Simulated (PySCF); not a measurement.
F$_{2}$O$_{2}$W, charge -1, doublet, at a GFN2-xTB geometry (such geometries of metal compounds can be far from the true shape) (the multiplicity is a formal guess) (core potentials on W) (in this run its highest filled SCF level lies above zero, so its values depend strongly on the basis, on diffuse functions most of all). Base run: PySCF with R2SCAN/def2-SVP.

Here is a job for PySCF.
```python
from pyscf import gto, scf, dft

mol = gto.Mole()
mol.atom = '''
    W     0.124372   -0.026689    0.042043
    O     1.374432   -0.372679   -1.059240
    O     0.515292   -0.032840    1.698040
    F    -1.069149    1.506489   -0.518813
    F    -1.633223   -0.926582   -0.394692
'''
mol.basis = 'def2-svp'
mol.ecp = {'W': 'def2-svp'}
mol.charge = -1
mol.spin = 1
mol.verbose = 4
mol.build()

mf = dft.UKS(mol)
mf.xc = 'r2scan'
mf.kernel()
```

Variants of this job, named by their change:

| change | ΔE vs base (kcal/mol) | <S^2> | SCF cycles | outcome |
|---|---|---|---|---|
| base | 0.000 | 0.756 | 14 | converged |
| reference = restricted open-shell | 0.74 | 0.750 | 13 | converged |
| charge = 0; multiplicity = 3 | - | - | 50 | not converged |
| charge = -1; multiplicity = 4 | 124.4 | 3.767 | 16 | converged |
| charge = -2; multiplicity = 1 | 114.5 | 0.000 | 12 | converged |
| charge = -1; multiplicity = 6 | - | - | 30 | not converged |
| charge = 1; multiplicity = 2 | 352.6 | 0.780 | 17 | converged |
| charge = -1; multiplicity = 4; reference = restricted open-shell | - | - | 50 | not converged |
| charge = 0; multiplicity = 1 | 64.2 | 0.000 | 14 | converged |

Open shells are given as the SCF converged; they aren't shown to be the lowest states, and a large step between rows can be another state.

All states are at the same geometry, so the differences are vertical. Another spin state of an ion may lie lower. Anions depend strongly on diffuse functions, and one that lies above the neutral species isn't bound at this level. A row whose <S^2> is well above S(S+1) is a mixture of spin states.
